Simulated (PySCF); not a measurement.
PySCF input file for Ti(F)3(OH)(OH2) (F₃H₃O₂Ti), SMILES [Ti]([OH])([F])([F])(<-[OH2])[F], multiplicity 1, PBE/def2-TZVP. The structure is a stationary point at B3LYP-D3(BJ)/def2-SVP. The multiplicity is an assumed one; other spin states were not compared. Other conformers were not sampled.

```python
import numpy as np
from pyscf import gto, scf, dft, lo
from pyscf.data import radii
from pyscf.prop.polarizability import rks as pol

mol = gto.M(
    atom='''
    Ti    0.15819346    0.08492282   -0.16661328
    F     1.02280474   -1.41843132    0.07651753
    F    -1.40616211   -0.08451368   -0.98639578
    F     0.24991776    1.30996336    1.10926225
    O     1.15402839    0.81976652   -1.42867058
    H     1.75392762    0.49944340   -2.11313757
    O    -1.23465420   -0.78750882    1.51730289
    H    -2.10933987   -0.81212452    1.09999293
    H    -1.27888107   -0.07684791    2.17512255
    ''',
    basis='def2-TZVP',
    charge=0,
    spin=0,
    max_memory=1600,
    verbose=4,
)
mf = dft.RKS(mol, xc='pbe').density_fit(auxbasis='def2-universal-jkfit')
mf.grids.level = 3
mf.conv_tol = 1e-10
mf.max_cycle = 100
mf.kernel()
mf.analyze()

dm = mf.make_rdm1()
dma, dmb = (dm[0], dm[1]) if dm.ndim == 3 else (dm / 2, dm / 2)
S, Zs, sl = mol.intor('int1e_ovlp'), mol.atom_charges(), mol.aoslice_by_atom()[:, 2:]
def atom_sum(d, blocks=sl):
    return np.array([d[p0:p1].sum() for p0, p1 in blocks])
pop = {'Mulliken': (atom_sum(np.diag(dma @ S)), atom_sum(np.diag(dmb @ S)))}
for name, c in (('lowdin', lo.orth_ao(mol, 'lowdin', pre_orth_ao=None)), ('meta_lowdin', lo.orth_ao(mol, 'meta_lowdin'))):
    c = S @ c
    pop[name] = (atom_sum(np.diag(c.T @ dma @ c)), atom_sum(np.diag(c.T @ dmb @ c)))
orbo = mf.mo_coeff[:, mf.mo_occ > 0]
c = S @ lo.vec_lowdin(lo.iao.iao(mol, orbo), S)
ref = lo.iao.reference_mol(mol).aoslice_by_atom()[:, 2:]
pop['IAO'] = (atom_sum(np.diag(c.T @ dma @ c), ref), atom_sum(np.diag(c.T @ dmb @ c), ref))
for name, (a, b) in pop.items():
    print(name, 'charges', (Zs - a - b).round(4), 'spin', (a - b).round(4))
PS, RS = (dma + dmb) @ S, (dma - dmb) @ S
mayer = np.array([[(PS[a:b, c:d] * PS[c:d, a:b].T + RS[a:b, c:d] * RS[c:d, a:b].T).sum() for c, d in sl] for a, b in sl])
c = S @ lo.orth_ao(mol, 'lowdin', pre_orth_ao=None)
wa, wb = c.T @ dma @ c, c.T @ dmb @ c
wiberg = np.array([[2 * (wa[a:b, e:f]**2 + wb[a:b, e:f]**2).sum() for e, f in sl] for a, b in sl])
for i in range(mol.natm):
    for j in range(i):
        if max(mayer[i, j], wiberg[i, j]) > 0.1:
            print(f'bond order {mol.atom_symbol(j)}{j + 1}-{mol.atom_symbol(i)}{i + 1}: Mayer {mayer[i, j]:.3f}, Wiberg (Lowdin) {wiberg[i, j]:.3f}')
# multipoles about the centre of nuclear charge
Zn = np.array([gto.charge(mol.atom_pure_symbol(i)) for i in range(mol.natm)])
O = Zn @ mol.atom_coords() / Zn.sum()
R = mol.atom_coords() - O
with mol.with_common_orig(O):
    r, rr = mol.intor('int1e_r'), mol.intor('int1e_rr').reshape(3, 3, mol.nao, mol.nao)
dip = (Zs @ R - np.einsum('xij,ij->x', r, dma + dmb)) * 2.541746473
q2 = np.einsum('a,ax,ay->xy', Zs, R, R) - np.einsum('xyij,ij->xy', rr, dma + dmb)
quad = (1.5 * q2 - 0.5 * np.trace(q2) * np.eye(3)) * 1.3450342
print('dipole / D', dip.round(4), 'traceless quadrupole (Buckingham) / D A', quad.round(4))
# charges fitted to the electrostatic potential on shells of 1.4 to 2.0 van der Waals radii
rv = radii.VDW[Zn]
leb = dft.LebedevGrid.MakeAngularGrid(50)[:, :3]
pts = np.vstack([p for s in (1.4, 1.6, 1.8, 2.0) for i in range(mol.natm) for p in [mol.atom_coord(i) + s * rv[i] * leb]
                 for p in [p[(np.linalg.norm(p[:, None] - mol.atom_coords(), axis=2) >= s * rv - 1e-6).all(1)]]])
A = 1 / np.linalg.norm(pts[:, None] - mol.atom_coords(), axis=2)
V = A @ Zs - np.hstack([np.einsum('gij,ij->g', mol.intor('int1e_grids', grids=p), dma + dmb) for p in np.array_split(pts, 40)])
n = mol.natm
esp = np.linalg.solve(np.block([[A.T @ A, np.ones((n, 1))], [np.ones((1, n)), np.zeros((1, 1))]]), np.r_[A.T @ V, mol.charge])[:n]
print('ESP charges', esp.round(4))
p = pol.Polarizability(mf)
p.max_cycle_cphf = 60
try:
    alpha = p.polarizability()
except RuntimeError as err:
    print('polarisability failed:', err)
```

Program output:

```
PySCF version 2.14.0

[INPUT] verbose = 4
[INPUT] num. atoms = 9
[INPUT] num. electrons = 68
[INPUT] charge = 0
[INPUT] spin (= nelec alpha-beta = 2S) = 0
[INPUT] symmetry False subgroup None
[INPUT] Mole.unit = angstrom
[INPUT] Symbol           X                Y                Z      unit          X                Y                Z       unit  Magmom
[INPUT]  1 Ti     0.158193460000   0.084922820000  -0.166613280000 AA    0.298942314097   0.160480871526  -0.314853467915 Bohr   0.0
[INPUT]  2 F      1.022804740000  -1.418431320000   0.076517530000 AA    1.932820837507  -2.680446721305   0.144597175428 Bohr   0.0
[INPUT]  3 F     -1.406162110000  -0.084513680000  -0.986395780000 AA   -2.657261274641  -0.159707708979  -1.864017874627 Bohr   0.0
[INPUT]  4 F      0.249917760000   1.309963360000   1.109262250000 AA    0.472276120065   2.475471983615   2.096201852819 Bohr   0.0
[INPUT]  5 O      1.154028390000   0.819766520000  -1.428670580000 AA    2.180797597073   1.549134208888  -2.699796118424 Bohr   0.0
[INPUT]  6 H      1.753927620000   0.499443400000  -2.113137570000 AA    3.314442844110   0.943811240722  -3.993251270829 Bohr   0.0
[INPUT]  7 O     -1.234654200000  -0.787508820000   1.517302890000 AA   -2.333158296544  -1.488175990479   2.867286910111 Bohr   0.0
[INPUT]  8 H     -2.109339870000  -0.812124520000   1.099992930000 AA   -3.986074657926  -1.534692921844   2.078685376658 Bohr   0.0
[INPUT]  9 H     -1.278881070000  -0.076847910000   2.175122550000 AA   -2.416734968191  -0.145221503145   4.110385906866 Bohr   0.0

nuclear repulsion = 450.088181858559
number of shells = 82
number of NR pGTOs = 346
number of NR cGTOs = 218
basis = def2-TZVP
ecp = {}


[settings echo left out]
init E= -1301.05832929052
  HOMO = -0.42963826721996  LUMO = -0.164431691620065  gap/eV = 7.21664
cycle= 1 E= -1300.6015729091  delta_E= 0.457  |g|= 1.74  |ddm|= 2.64
  HOMO = -0.157213414558674  LUMO = -0.138018545861391  gap/eV = 0.52232
cycle= 2 E= -1284.11263875829  delta_E= 16.5  |g|= 10.3  |ddm|=  3.7
  HOMO = -0.18283437235965  LUMO = -0.0165066028094498  gap/eV = 4.52601
cycle= 3 E= -1300.6763944691  delta_E= -16.6  |g|= 1.65  |ddm|= 3.15
  HOMO = -0.285648085036427  LUMO = -0.164157445157466  gap/eV = 3.30593
cycle= 4 E= -1300.94591944493  delta_E= -0.27  |g|= 0.961  |ddm|= 1.14
  HOMO = -0.308290300156221  LUMO = -0.134253668823424  gap/eV = 4.73578
cycle= 5 E= -1301.09941342379  delta_E= -0.153  |g|= 0.234  |ddm|= 0.416
  HOMO = -0.28719645131827  LUMO = -0.116377638952852  gap/eV = 4.64822
cycle= 6 E= -1301.10536609009  delta_E= -0.00595  |g|= 0.146  |ddm|= 0.155
  HOMO = -0.29438273451191  LUMO = -0.114408654461677  gap/eV = 4.89734
cycle= 7 E= -1301.10882448542  delta_E= -0.00346  |g|= 0.0556  |ddm|= 0.069
  HOMO = -0.296070580008686  LUMO = -0.114974491641929  gap/eV = 4.92788
cycle= 8 E= -1301.10931094182  delta_E= -0.000486  |g|= 0.01  |ddm|= 0.024
  HOMO = -0.296635336344221  LUMO = -0.11459225802248  gap/eV = 4.95364
cycle= 9 E= -1301.10931964714  delta_E= -8.71e-06  |g|= 0.00794  |ddm|= 0.00765
  HOMO = -0.296634889218982  LUMO = -0.114475788381788  gap/eV = 4.95680
cycle= 10 E= -1301.10932823995  delta_E= -8.59e-06  |g|= 0.00304  |ddm|= 0.00409
  HOMO = -0.296542728940169  LUMO = -0.114634057161177  gap/eV = 4.94999
cycle= 11 E= -1301.10933026134  delta_E= -2.02e-06  |g|= 0.000291  |ddm|= 0.00159
  HOMO = -0.296510111106522  LUMO = -0.114647751996858  gap/eV = 4.94873
cycle= 12 E= -1301.10933027401  delta_E= -1.27e-08  |g|= 0.000192  |ddm|= 0.00028
  HOMO = -0.296514340522123  LUMO = -0.114641517437303  gap/eV = 4.94901
cycle= 13 E= -1301.10933027924  delta_E= -5.23e-09  |g|= 9.96e-05  |ddm|= 0.00011
  HOMO = -0.296515046899671  LUMO = -0.114638625747037  gap/eV = 4.94911
cycle= 14 E= -1301.10933028101  delta_E= -1.77e-09  |g|= 2.06e-05  |ddm|= 4.93e-05
  HOMO = -0.296517340781162  LUMO = -0.114639704946586  gap/eV = 4.94914
cycle= 15 E= -1301.10933028109  delta_E= -8.14e-11  |g|= 4.39e-06  |ddm|= 1.49e-05
  HOMO = -0.296516102140829  LUMO = -0.114639077816191  gap/eV = 4.94913
Extra cycle  E= -1301.10933028106  delta_E= 2.64e-11  |g|= 1.33e-05  |ddm|= 9.5e-06
converged SCF energy = -1301.10933028106
**** SCF Summaries ****
Total Energy =                       -1301.109330281063649
Nuclear Repulsion Energy =             450.088181858559324
One-electron Energy =                -2689.910208848068123
Two-electron Energy =                  938.712696708445264
Two-electron Coulomb Energy =         1029.898655055020754
DFT Exchange-Correlation Energy =      -91.185958346575546
HOMO-LUMO gap [eV] =                     4.949125917066655
**** MO energy ****
MO #1   energy= -177.765940832608  occ= 2
MO #2   energy= -24.2401410499174  occ= 2
MO #3   energy= -24.2382816609743  occ= 2
MO #4   energy= -24.2367090617338  occ= 2
MO #5   energy= -19.548818425245   occ= 2
MO #6   energy= -18.8052339990725  occ= 2
MO #7   energy= -18.7661700902127  occ= 2
MO #8   energy= -16.3338868848721  occ= 2
[...]
pop of  0 Ti 6dxy         0.00025
pop of  0 Ti 6dyz         0.00032
pop of  0 Ti 6dz^2        0.00023
pop of  0 Ti 6dxz         0.00035
pop of  0 Ti 6dx2-y2      0.00016
pop of  0 Ti 4f-3         0.00164
pop of  0 Ti 4f-2         0.00177
pop of  0 Ti 4f-1         0.00114
pop of  0 Ti 4f+0         0.00130
pop of  0 Ti 4f+1         0.00165
pop of  0 Ti 4f+2         0.00135
pop of  0 Ti 4f+3         0.00111
pop of  1 F 1s            1.99995
pop of  1 F 2s            1.91437
pop of  1 F 3s            0.00259
pop of  1 F 4s            0.00040
pop of  1 F 5s            0.00002
pop of  1 F 2px           1.83803
pop of  1 F 2py           1.78498
pop of  1 F 2pz           1.86061
pop of  1 F 3px           0.00128
pop of  1 F 3py           0.00108
pop of  1 F 3pz           0.00152
pop of  1 F 4px           0.00012
pop of  1 F 4py           0.00014
pop of  1 F 4pz           0.00009
pop of  1 F 3dxy          0.00099
pop of  1 F 3dyz          0.00074
pop of  1 F 3dz^2         0.00036
pop of  1 F 3dxz          0.00026
pop of  1 F 3dx2-y2       0.00094
pop of  1 F 4dxy          0.00011
pop of  1 F 4dyz          0.00008
pop of  1 F 4dz^2         0.00004
pop of  1 F 4dxz          0.00003
pop of  1 F 4dx2-y2       0.00010
pop of  1 F 4f-3          0.00002
pop of  1 F 4f-2          0.00001
pop of  1 F 4f-1          0.00001
pop of  1 F 4f+0          0.00001
pop of  1 F 4f+1          0.00000
pop of  1 F 4f+2          0.00000
pop of  1 F 4f+3          0.00002
pop of  2 F 1s            1.99995
pop of  2 F 2s            1.91700
pop of  2 F 3s            0.00267
pop of  2 F 4s            0.00041
pop of  2 F 5s            0.00002
pop of  2 F 2px           1.79099
pop of  2 F 2py           1.87114
pop of  2 F 2pz           1.85679
pop of  2 F 3px           0.00131
pop of  2 F 3py           0.00204
pop of  2 F 3pz           0.00181
pop of  2 F 4px           0.00014
pop of  2 F 4py           0.00008
pop of  2 F 4pz           0.00015
pop of  2 F 3dxy          0.00064
pop of  2 F 3dyz          0.00026
pop of  2 F 3dz^2         0.00054
pop of  2 F 3dxz          0.00091
pop of  2 F 3dx2-y2       0.00067
pop of  2 F 4dxy          0.00007
pop of  2 F 4dyz          0.00003
pop of  2 F 4dz^2         0.00006
pop of  2 F 4dxz          0.00010
pop of  2 F 4dx2-y2       0.00007
pop of  2 F 4f-3          0.00001
pop of  2 F 4f-2          0.00001
pop of  2 F 4f-1          0.00000
pop of  2 F 4f+0          0.00001
pop of  2 F 4f+1          0.00001
pop of  2 F 4f+2          0.00002
pop of  2 F 4f+3          0.00001
pop of  3 F 1s            1.99995
pop of  3 F 2s            1.91657
pop of  3 F 3s            0.00245
pop of  3 F 4s            0.00038
pop of  3 F 5s            0.00002
pop of  3 F 2px           1.87380
pop of  3 F 2py           1.81873
pop of  3 F 2pz           1.82120
pop of  3 F 3px           0.00207
pop of  3 F 3py           0.00153
pop of  3 F 3pz           0.00141
pop of  3 F 4px           0.00011
pop of  3 F 4py           0.00013
pop of  3 F 4pz           0.00013
pop of  3 F 3dxy          0.00049
pop of  3 F 3dyz          0.00095
pop of  3 F 3dz^2         0.00070
pop of  3 F 3dxz          0.00043
pop of  3 F 3dx2-y2       0.00050
pop of  3 F 4dxy          0.00006
pop of  3 F 4dyz          0.00010
pop of  3 F 4dz^2         0.00008
pop of  3 F 4dxz          0.00005
pop of  3 F 4dx2-y2       0.00006
pop of  3 F 4f-3          0.00000
pop of  3 F 4f-2          0.00001
pop of  3 F 4f-1          0.00002
pop of  3 F 4f+0          0.00001
pop of  3 F 4f+1          0.00000
pop of  3 F 4f+2          0.00002
pop of  3 F 4f+3          0.00000
pop of  4 O 1s            1.99993
pop of  4 O 2s            1.67823
pop of  4 O 3s            0.00400
pop of  4 O 4s            0.00064
pop of  4 O 5s            0.00004
pop of  4 O 2px           1.62104
pop of  4 O 2py           1.73615
pop of  4 O 2pz           1.56501
pop of  4 O 3px           0.00366
pop of  4 O 3py           0.00330
pop of  4 O 3pz           0.00359
pop of  4 O 4px           0.00020
pop of  4 O 4py           0.00018
pop of  4 O 4pz           0.00022
pop of  4 O 3dxy          0.00129
pop of  4 O 3dyz          0.00140
pop of  4 O 3dz^2         0.00042
pop of  4 O 3dxz          0.00201
pop of  4 O 3dx2-y2       0.00091
pop of  4 O 4dxy          0.00009
pop of  4 O 4dyz          0.00009
pop of  4 O 4dz^2         0.00003
pop of  4 O 4dxz          0.00012
pop of  4 O 4dx2-y2       0.00007
pop of  4 O 4f-3          0.00005
pop of  4 O 4f-2          0.00027
pop of  4 O 4f-1          0.00007
pop of  4 O 4f+0          0.00010
pop of  4 O 4f+1          0.00033
pop of  4 O 4f+2          0.00019
pop of  4 O 4f+3          0.00001
pop of  5 H 1s            0.62009
pop of  5 H 2s            0.00747
pop of  5 H 3s            0.00675
pop of  5 H 2px           0.00108
pop of  5 H 2py           0.00141
pop of  5 H 2pz           0.00091
pop of  6 O 1s            1.99993
pop of  6 O 2s            1.64003
pop of  6 O 3s            0.00343
pop of  6 O 4s            0.00098
pop of  6 O 5s            0.00006
pop of  6 O 2px           1.57824
pop of  6 O 2py           1.74099
pop of  6 O 2pz           1.62832
pop of  6 O 3px           0.00358
pop of  6 O 3py           0.00483
pop of  6 O 3pz           0.00575
pop of  6 O 4px           0.00038
pop of  6 O 4py           0.00027
pop of  6 O 4pz           0.00022
pop of  6 O 3dxy          0.00189
pop of  6 O 3dyz          0.00346
pop of  6 O 3dz^2         0.00088
pop of  6 O 3dxz          0.00175
pop of  6 O 3dx2-y2       0.00378
pop of  6 O 4dxy          0.00013
pop of  6 O 4dyz          0.00021
pop of  6 O 4dz^2         0.00007
pop of  6 O 4dxz          0.00010
pop of  6 O 4dx2-y2       0.00017
pop of  6 O 4f-3          0.00002
pop of  6 O 4f-2          0.00006
pop of  6 O 4f-1          0.00021
pop of  6 O 4f+0          0.00009
pop of  6 O 4f+1          0.00002
pop of  6 O 4f+2          0.00056
pop of  6 O 4f+3          0.00011
pop of  7 H 1s            0.62343
pop of  7 H 2s            0.00724
pop of  7 H 3s            0.00664
pop of  7 H 2px           0.00086
pop of  7 H 2py           0.00134
pop of  7 H 2pz           0.00105
pop of  8 H 1s            0.62342
pop of  8 H 2s            0.00709
pop of  8 H 3s            0.00663
pop of  8 H 2px           0.00078
pop of  8 H 2py           0.00130
pop of  8 H 2pz           0.00118
 [note: PySCF takes these on meta-Lowdin orbitals]
 ** Mulliken atomic charges  **
charge of    0Ti =      1.46163
charge of    1F =     -0.40890
charge of    2F =     -0.44792
charge of    3F =     -0.44195
charge of    4O =     -0.62365
charge of    5H =      0.36228
charge of    6O =     -0.62054
charge of    7H =      0.35944
charge of    8H =      0.35960
Dipole moment(X, Y, Z, Debye): -1.17741, -0.11154,  0.39073
Mulliken charges [ 1.3508 -0.3846 -0.4272 -0.4249 -0.5886  0.331  -0.5533  0.3481  0.3488] spin [0. 0. 0. 0. 0. 0. 0. 0. 0.]
lowdin charges [ 0.2659 -0.1381 -0.1788 -0.1723 -0.1835  0.1792 -0.1367  0.1819  0.1824] spin [0. 0. 0. 0. 0. 0. 0. 0. 0.]
meta_lowdin charges [ 1.4616 -0.4089 -0.4479 -0.442  -0.6236  0.3623 -0.6205  0.3594  0.3596] spin [0. 0. 0. 0. 0. 0. 0. 0. 0.]
IAO charges [ 1.4915 -0.4156 -0.4525 -0.4463 -0.6458  0.3786 -0.6628  0.3764  0.3765] spin [0. 0. 0. 0. 0. 0. 0. 0. 0.]
bond order Ti1-F2: Mayer 1.025, Wiberg (Lowdin) 1.552
bond order Ti1-F3: Mayer 0.939, Wiberg (Lowdin) 1.455
bond order Ti1-F4: Mayer 0.945, Wiberg (Lowdin) 1.471
bond order Ti1-O5: Mayer 1.173, Wiberg (Lowdin) 1.683
bond order O5-H6: Mayer 0.869, Wiberg (Lowdin) 1.038
bond order Ti1-O7: Mayer 0.251, Wiberg (Lowdin) 0.426
bond order O7-H8: Mayer 0.872, Wiberg (Lowdin) 1.042
bond order O7-H9: Mayer 0.873, Wiberg (Lowdin) 1.043
dipole / D [-1.1774 -0.1115  0.3907] traceless quadrupole (Buckingham) / D A [[  6.131    1.2015 -13.1732]
 [  1.2015 -11.4276   1.5109]
 [-13.1732   1.5109   5.2966]]
ESP charges [ 1.215  -0.3412 -0.3742 -0.3498 -0.7074  0.4427 -0.6469  0.3843  0.3775]
Isotropic polarizability 45.1991460529
Polarizability anisotropy 5.94526240957
```

Self-consistency was reached. The polarizability is in bohr³. The anisotropy that PySCF prints uses only the diagonal elements of the tensor in the input frame; the off-diagonal elements are sizeable here (xy 2.22, xz −6.46, yz −1.49 bohr³), so the rotationally invariant anisotropy is considerably larger.

Cost: around 90 core-seconds (rough).
